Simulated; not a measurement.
Reactions of `C[N](C)[In]([OH])[F]`.

Isolated molecules relaxed with PBE0-D4/def2-TZVP; ΔE leaves out vibrations. CCSD(T)/CBS is the MP2 limit (def2-TZVPP, def2-QZVPP) plus CCSD(T) − MP2 in def2-TZVPP, frozen cores. This one scheme is used for every species. Functionals use def2-TZVPP. Elements past krypton have def2 core potentials. For Br, Ga, Ge, In, Sn outer-core shells are correlated without core-valence functions, which leaves a few kJ/mol of doubt a bond. Scalar relativity is left out up to krypton. One conformer a species, not always the lowest.

```csv
reaction,B2PLYP (kJ/mol),ωB97M-V (kJ/mol),CCSD(T)/CBS(def2) (kJ/mol)
`C[N](C)[In]([OH])[F]` + `[Br][GaH][Br]` → `[OH][InH][F]` + `C[N](C)[Ga]([Br])[Br]`,-47,-49,-48
`C[N](C)[In]([OH])[F]` + `[F][GaH][SH]` → `C[N](C)[In]([F])[SH]` + `[OH][GaH][F]`,-34,-33,-32
`C[N](C)[In]([OH])[F]` + `C[N](C)[SnH2][OH]` → `[OH][In]([OH])[F]` + `C[N](C)[SnH2][N](C)C`,20,16,17
`C[N](C)[In]([OH])[F]` + `C[SiH](O)O` → `[CH3][In]([OH])[F]` + `CN(C)[SiH](O)O`,-55,-59,-52
`C[N](C)[In]([OH])[F]` + `[SH][Zn][Cl]` → `[OH][In]([F])[SH]` + `C[N](C)[Zn][Cl]`,1,3,12
`C[N](C)[In]([OH])[F]` + `[OH][GeH2][SiH](O)Cl` → `C[N](C)[In]([OH])[Cl]` + `[OH][GeH2][SiH](O)F`,-95,-93,-95
`C[N](C)[In]([OH])[F]` + `OB(F)F` → `[OH][In]([F])[F]` + `CN(C)B(O)F`,1,-2,6
`C[N](C)[In]([OH])[F]` + CH₄ → `[CH3][In]([OH])[F]` + dimethylamine,14,11,19
`C[N](C)[In]([OH])[F]` + `[SiH3][O][Sn][O][SiH3]` → `C[N](C)[In]([OH])[O][SiH3]` + `[F][Sn][O][SiH3]`,-6,-5,-7
```

Largest T1 diagnostic: 0.018, for `[OH][In]([F])[F]`.

Wall times of runs on species here (4 to 21 atoms): PBE0-D4/def2-TZVPP single point (27 runs), 0.25 to 15 s each on 2 to 8 threads, plus one NVIDIA H100 GPU for 10 of the runs; PBE0-D4/def2-TZVP vibrational analysis (17 runs), 1.7 s to 3.1 min each on 2 to 8 threads, plus one NVIDIA H100 GPU for 3 of the runs. They ran on various AMD EPYC, Arm Neoverse and Intel Xeon processors (where recorded). Some hosts and some GPUs were shared, and the program was a development build.
